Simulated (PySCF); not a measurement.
A series of substituents X on one scaffold: CF3-X. Isolated molecules, 0 K electronic values unless said otherwise. Strings in code marks are SMILES.

The four lowest singlet excitations (Tamm–Dancoff). All values below come from ωB97X-D3(BJ)/def2-TZVP // B3LYP-D3(BJ)/def2-TZVP (PySCF 2.14.0). Excitations are Tamm–Dancoff values on a coarser integration grid. The basis has no diffuse functions, so Rydberg states are missing or too high.

| state | energy (eV) | wavelength (nm) | oscillator strength |
|---|---|---|---|
| S1 | 9.50 | 131 | 0.014 |
| S2 | 11.18 | 111 | 0.031 |
| S3 | 12.29 | 101 | 0.001 |
| S4 | 12.77 | 97 | 0.002 |

Problem. Identify which member gives these states.
A. `FC(F)(F)Cl`
B. `OC(F)(F)F`
C. `FC(F)(F)[SeH]`
D. `FC(F)(F)Br`

Solution. B, `OC(F)(F)F`
